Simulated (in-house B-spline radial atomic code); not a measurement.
A calculation on At8+: its settings, and results tabulated from the run. Level of theory: scalar-relativistic (X2C) RPBE, spin-polarised, spherical fractional occupations, Fermi nucleus of rms radius 5.53912 fm; calculated with an all-electron radial atomic-structure program (B-spline basis).

Command:
```bash
python run_scf.py task.json out
```
Settings (nuclear radius in fm, mass in u):
```
Z                85
configuration    [Xe] 4f14 5d9
hamiltonian      x2c
method           rpbe,pbe
spin_polarised   True
nucleus          fermi
rms_radius       5.53912
atomic_mass      209.98715
speed_of_light   137.035999084
```

Output (hartree, bohr):
```
 radial grid: 66 intervals, B-splines of order 8, outer radius 16.6667 bohr

 iter        energy (Eh)    residual
    1      -22847.862638    9.84e-01
    2      -22855.447471    4.13e-01
    3      -22858.602266    9.46e-02
    4      -22858.719471    3.16e-02
    5      -22858.732584    1.09e-02
    6      -22858.734372    5.59e-04
    7      -22858.734375    3.84e-04
    8      -22858.734377    6.49e-06
    9      -22858.734377    9.72e-07
   10      -22858.734377    1.23e-08

 total energy                    -22858.73438
 kinetic                           26989.8813
 electron-nucleus                 -57875.4857
 Hartree                            8445.4014
 exchange-correlation               -418.5314

 orbital      occ     eigenvalue          <r>       <r^2>       <1/r>       r_max
 1s up      1.000     -3513.5260    0.0143957 0.000295578     121.229    0.008265
 1s down    1.000     -3513.5260    0.0143957 0.000295577     121.229    0.008265
 2s up      1.000      -640.1514    0.0633701  0.00482559     28.7006     0.05412
 2s down    1.000      -640.1459    0.0633699  0.00482556     28.7007     0.05412
 2p up      3.000      -548.3460    0.0580979  0.00414855     22.3039      0.0448
 2p down    3.000      -548.3414    0.0580977  0.00414852      22.304      0.0448
 3s up      1.000      -159.2714      0.16529   0.0314091     10.2331      0.1534
 3s down    1.000      -159.2692     0.165289   0.0314086     10.2331      0.1534
 3p up      3.000      -133.0705     0.167453   0.0326408     8.55834      0.1537
 3p down    3.000      -133.0680     0.167452   0.0326401     8.55836      0.1537
 3d up      5.000      -106.1117     0.152742   0.0273009     7.84579      0.1256
 3d down    5.000      -106.1076     0.152743   0.0273009     7.84574      0.1256
 4s up      1.000       -40.5784     0.363161    0.149008      4.2851       0.344
 4s down    1.000       -40.5734     0.363171    0.149014     4.28479       0.344
 4p up      3.000       -31.9349     0.387038    0.170331     3.67285       0.363
 4p down    3.000       -31.9303     0.387036    0.170323     3.67268       0.363
 4d up      5.000       -21.9098     0.406245    0.190335     3.26552      0.3688
 4d down    5.000       -21.9044     0.406207    0.190285      3.2656      0.3688
 5s up      1.000       -10.7595     0.785428    0.689587     1.80652      0.7363
 5s down    1.000       -10.7317     0.784776    0.688522      1.8089      0.7358
 5p up      3.000        -8.2225      0.88128    0.871145     1.53229      0.8154
 5p down    3.000        -8.1901     0.880734    0.870255     1.53395      0.8147
 4f up      7.000       -11.1347     0.417188    0.206418     2.88532      0.3276
 4f down    7.000       -11.1283     0.416986    0.206165     2.88613      0.3276
 5d up      5.000        -5.2614      1.06145     1.27559     1.23259      0.9498
 5d down    4.000        -5.2269      1.06217     1.27795     1.23239      0.9492

 Slater integrals (Eh)
   F0(5p up,5p up)               1.018723
   F2(5p up,5p up)               0.551542
   F0(5p up,5p down)             1.019042
   F2(5p up,5p down)             0.551597
   F0(5p up,5d up)               0.918677
   F2(5p up,5d up)               0.478527
   G1(5p up,5d up)               0.590889
   G3(5p up,5d up)               0.372131
   F0(5p up,5d down)             0.918384
   F2(5p up,5d down)             0.478188
   F0(5p down,5p down)           1.019362
   F2(5p down,5p down)           0.551653
   F0(5p down,5d up)             0.918882
   F2(5p down,5d up)             0.478419
   F0(5p down,5d down)           0.918589
   F2(5p down,5d down)           0.478081
   G1(5p down,5d down)           0.590312
   G3(5p down,5d down)           0.371642
   F0(5d up,5d up)               0.846921
   F2(5d up,5d up)               0.452133
   F4(5d up,5d up)               0.307208
   F0(5d up,5d down)             0.846658
   F2(5d up,5d down)             0.451809
   F4(5d up,5d down)             0.306927
   (list cut)
```


One-electron X2C: radii and densities carry no picture-change correction, so inner-shell <1/r> comes out high (for 1s by about 2 % at Z = 33, 5 % at 54, 10 % at 75, 30 % at 118) and <r> low.

Cost: the calculation behind this took 0.16 s of wall time on one thread (processor not recorded).
